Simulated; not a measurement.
W(CH)(OH)3 (CH4O3W). Charge 0, multiplicity 1. Geometry PBE0-D4/def2-SVP, basis def2-TZVP.

```xyz
9

W    -0.198    0.252    0.187
C     0.733   -0.932   -0.695
H     1.316   -1.673   -1.247
O     0.663    1.911   -0.116
H     1.452    2.031   -0.654
O    -0.134   -0.293    2.000
H     0.329   -1.072    2.325
O    -1.944    0.181   -0.544
H    -2.218   -0.404   -1.257
```

| run | HOMO (eV) | LUMO (eV) |
| --- | --- | --- |
| A | -6.73 | -0.70 |
| B | -6.97 | -0.45 |
| C | -9.30 | 1.68 |
| D | -5.97 | -1.15 |
| E | -5.73 | -1.30 |
| F | -9.65 | 1.81 |

In the def2 sets W takes a core potential; there is no spin–orbit coupling. LC-ωPBE has ω = 0.4 bohr⁻¹. B3LYP takes the VWN-RPA correlation.

Task: The runs used B3LYP, LC-ωPBE, PBE, PBE0, r2SCAN, ωB97X-V. Estimate which is which.

Result: A B3LYP (20 % exact exchange); B PBE0 (25 % exact exchange); C ωB97X-V (range-separated); D r2SCAN (0 % exact exchange); E PBE (0 % exact exchange); F LC-ωPBE (range-separated). Exact exchange lowers occupied and raises empty levels; among semilocal functionals meta-GGAs tend to open the gap a little, and such runs are hard to tell apart. The gap grows from 4.43 eV (PBE) to 11.46 eV (LC-ωPBE). The restricted singlet is unstable towards broken spin symmetry in Hartree–Fock (as tested in another run); at B3LYP-D4/def2-TZVP, PBE0-D4/def2-TZVP, ωB97X-V/def2-TZVP, r2SCAN-D4/def2-TZVP and others this wasn't settled.

Timing: 6 timed runs behind this (inputs of 9 atoms) needed 0.85 to 3 s of wall time each (median 1.3 s), on 4 threads of Intel Xeon 6975P-C. Of these: LC-wPBE/def2-TZVP single point, 1.1 s; B3LYP-D4/def2-TZVP single point, 1.2 s; r2SCAN-D4/def2-TZVP single point, 1.4 s; PBE0-D4/def2-TZVP single point, 1.7 s; wB97X-V/def2-TZVP single point, 3 s. This isn't a like-for-like benchmark. The hosts were shared, so the times are rough. The program was a development build.
